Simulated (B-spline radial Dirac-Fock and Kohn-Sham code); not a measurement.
# Magnetic form factor of the 5f shell of Es

System: neutral einsteinium, [Rn] 5f11 6d1 7s1 (an excited configuration).

Method: Dirac-Fock densities. Computed with a radial atomic solver. ⟨j_K⟩ is the integral of the 5f radial density with the spherical Bessel function j_K(4πsr), s = sin θ/λ.

| s (Å⁻¹) | ⟨j0⟩ | ⟨j2⟩ | ⟨j4⟩ | ⟨j6⟩ |
| --- | --- | --- | --- | --- |
| 0 | 1.0000 | 0.0000 | 0.0000 | 0.0000 |
| 0.05 | 0.9710 | 0.0115 | 0.0001 | 0.0000 |
| 0.1 | 0.8908 | 0.0422 | 0.0011 | 0.0000 |
| 0.15 | 0.7755 | 0.0834 | 0.0045 | 0.0002 |
| 0.2 | 0.6438 | 0.1256 | 0.0113 | 0.0009 |
| 0.25 | 0.5112 | 0.1619 | 0.0214 | 0.0025 |
| 0.3 | 0.3886 | 0.1885 | 0.0340 | 0.0052 |
| 0.35 | 0.2818 | 0.2041 | 0.0477 | 0.0090 |
| 0.4 | 0.1934 | 0.2094 | 0.0615 | 0.0138 |
| 0.45 | 0.1233 | 0.2058 | 0.0742 | 0.0194 |
| 0.5 | 0.0703 | 0.1953 | 0.0851 | 0.0256 |
| 0.6 | 0.0060 | 0.1612 | 0.0999 | 0.0382 |
| 0.7 | -0.0186 | 0.1204 | 0.1049 | 0.0495 |
| 0.8 | -0.0205 | 0.0818 | 0.1013 | 0.0580 |
| 0.9 | -0.0117 | 0.0498 | 0.0916 | 0.0632 |
| 1 | 0.0002 | 0.0261 | 0.0783 | 0.0650 |
| 1.1 | 0.0110 | 0.0103 | 0.0636 | 0.0637 |
| 1.2 | 0.0189 | 0.0010 | 0.0493 | 0.0599 |
| 1.4 | 0.0254 | -0.0042 | 0.0252 | 0.0480 |
| 1.6 | 0.0228 | -0.0005 | 0.0095 | 0.0341 |

Radial moments of the shell: ⟨r²⟩ = 1.604, ⟨r⁴⟩ = 6.043, ⟨r⁶⟩ = 52.94 in powers of bohr.
